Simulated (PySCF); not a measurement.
Members of one family of related compounds. Method used: TDDFT PBE0/def2-SVPD, vertical, gas phase, core orbitals frozen in the response in PySCF. Geometries: PBE0-D3(BJ)/def2-SVP; one conformer of each isolated species. Triplets are in the Tamm–Dancoff approximation. 'Strongest' means the level of largest summed f among the lowest 10 singlets; it needn't be the same kind of state in each.

Question: Rank by computed lowest singlet excitation energy, highest first.
A. `BC1=C[SiH2]C=C1`
B. `FC(F)(F)C1=C[SiH2]C=C1`
C. `[SiH2]1C=C(C=C1)Cl`
D. `C1=CC(c2ccccn2)=C[SiH2]1`

Answer: B (4.48 eV), C (4.35 eV), D (3.90 eV), A (3.70 eV).

| SMILES | S1 (eV) | f (S1) | f (strongest) | gap (eV) | strongest (eV) | T1 (eV) | S1 mainly |
| --- | --- | --- | --- | --- | --- | --- | --- |
| FC(F)(F)C1=C[SiH2]C=C1 | 4.48 | 0.049 | 0.23 | 5.31 | 7.23 | 2.69 | H→L (98%) |
| ClC1=C[SiH2]C=C1 | 4.35 | 0.040 | 0.16 | 5.18 | 7.07 | 2.66 | H→L (98%) |
| C1=CC(c2ccccn2)=C[SiH2]1 | 3.90 | 0.064 | 0.24 | 4.59 | 5.38 | 2.37 | H→L (96%) |
| BC1=C[SiH2]C=C1 | 3.70 | 0.021 | 0.43 | 4.54 | 5.89 | 2.28 | H→L (98%) |

H and L stand for HOMO and LUMO.

Timing: 4 timed runs behind this (TDDFT PBE0/def2-SVPD; inputs of 11 to 20 atoms) took 50 s to 1.8 min of wall time each, on one thread of Arm Neoverse V2. The hosts were shared with other jobs.
